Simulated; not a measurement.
`C[Si@@H](O)O[Si@H](O)Cl` → `CO[SiH](O)Cl` + `O[SiH]`  (silylene formation by 1,1-elimination)

Isolated molecules relaxed with PBE0-D4/def2-TZVP; ΔE leaves out vibrations. CCSD(T)/CBS is the MP2 limit (def2-TZVPP, def2-QZVPP) plus CCSD(T) − MP2 in def2-TZVPP, frozen cores. This one scheme is used for every species. Functionals use def2-TZVPP. B3LYP here is the variant with VWN-RPA as its local correlation; programs differ in this. One conformer a species, not always the lowest.

(1) Is it downhill or uphill in electronic energy at CCSD(T)/CBS, and by how much? (Estimate.)

(2) What do these levels give: PBE-D4, r2SCAN-D4, PBE0-D4, ωB97M-V, r2SCAN, PBE0, B3LYP, HF/def2-TZVPP, CCSD(T)/def2-TZVPP, HF/def2-QZVPP, SCS-MP2/def2-QZVPP, CCSD/CBS(def2)? (An estimate is asked.)

Largest T1 diagnostic among the species: 0.016.

## Answers

(1) The program gave: Uphill: ΔE = +4.43 eV.

(2) The program gave: PBE-D4 4.22, r2SCAN-D4 4.59, PBE0-D4 4.44, ωB97M-V 4.36, r2SCAN 4.55, PBE0 4.31, B3LYP 4.08, HF/def2-TZVPP 4.29, CCSD(T)/def2-TZVPP 4.35, HF/def2-QZVPP 4.30, SCS-MP2/def2-QZVPP 4.47, CCSD/CBS(def2) 4.42 eV.

In def2-TZVPP, CCSD(T) changes the Hartree–Fock value by +0.06 eV (the triples alone add +0.01 eV) and MP2 changes it by +0.30 eV. From PBE to PBE0 (25 % exact exchange), in def2-TZVPP and without D4, ΔE moves by +0.23 eV. The D4 term adds +0.22 eV with B3LYP and +0.12 eV with PBE0; it sums over pairs of atoms, weighted by their polarisabilities, and B3LYP, whose exchange is more repulsive, gets the larger term.

Wall-clock times of runs on species here (4 to 14 atoms): B97M-V/def2-TZVPP single point, 1.1 s on 4 threads; PBE0-D4/def2-TZVP relaxation (3 runs), 2.1 s to 2.8 min each on 2 to 4 threads, plus one NVIDIA H100 GPU for 2 of the runs. They ran on AMD EPYC 7R13 or Arm Neoverse V2. The hosts and some GPUs were shared, and the program was a development build.
